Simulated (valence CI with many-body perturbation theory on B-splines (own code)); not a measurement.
# Missing levels of Cm LXV

Level of theory: relativistic CI+MBPT: four valence electrons over a frozen Dirac-Fock core [Ar] 3d10, a basis of 11 s, 11 p, 9 d, 7 f, 5 g, 2 h, 1 i functions for each j, with the one-electron correlation potential Σ1 (screened to all orders), the two-electron term Σ2, the three-electron term Σ3, Breit, model QED; selected single and double excitations, second order for the rest (own B-spline code, finite nucleus).

The last digits are not significant, and no measured levels were compared; by estimate large intervals hold to a few tenths of a per cent, small ones and those within an open d or f shell to about a per cent.

| Level | E (eV) |
| --- | --- |
| (4s^2 4p1/2^2) J=0 | 0.00 |
| (4s^2 4p1/2 4p3/2) J=1 | ? |
| (4s^2 4p1/2 4p3/2) J=2 | 393.51 |
| (4s 4p1/2^2 4p3/2) J=2 | 546.93 |
| (4s 4p1/2^2 4p3/2) J=1 | 567.63 |
| (4s^2 4p1/2 4d3/2) J=2 | 620.33 |
| (4s^2 4p1/2 4d3/2) J=1 | ? |
| (4s^2 4p1/2 4d5/2) J=2 | 713.76 |
| (4s^2 4p1/2 4d5/2) J=3 | ? |
| (4s 4p1/2^2 4d3/2) J=1 | 781.59 |
| (4s^2 4p3/2^2) J=2 | ? |
| (4s 4p1/2^2 4d3/2) J=2 | 787.64 |
| (4s^2 4p3/2^2) J=0 | 799.04 |
| (4s 4p1/2^2 4d5/2) J=3 | 871.10 |
| (4s 4p1/2^2 4d5/2) J=2 | ? |
| (4s 4p1/2 4p3/2^2) J=2 [a] | 927.39 |
| (4s 4p1/2 4p3/2^2) J=3 | 940.82 |
| (4s 4p1/2 4p3/2^2) J=0 | 948.90 |
| (4s 4p1/2 4p3/2^2) J=1 [a] | ? |
| (4s 4p1/2 4p3/2^2) J=2 [b] | 962.13 |

Levels are named by their leading jj configuration (3d3/2^4 stands for four electrons in 3d with j = 3/2), which in mixed levels can hold well under half, so a name can repeat and another be missing. Letters in brackets count levels of one name in rising energy.

Question: The levels stand in rising order. What does the calculation give for the missing energies?

Answer: (4s^2 4p1/2 4p3/2) J=1 387.48; (4s^2 4p1/2 4d3/2) J=1 648.44; (4s^2 4p1/2 4d5/2) J=3 715.36; (4s^2 4p3/2^2) J=2 785.63; (4s 4p1/2^2 4d5/2) J=2 882.85; (4s 4p1/2 4p3/2^2) J=1 [a] 960.58.

The calculation behind this took 3.2 min (wall time) on one thread of Intel Xeon Platinum 8488C (Sapphire Rapids). The host was shared with other jobs, which can slow a run.
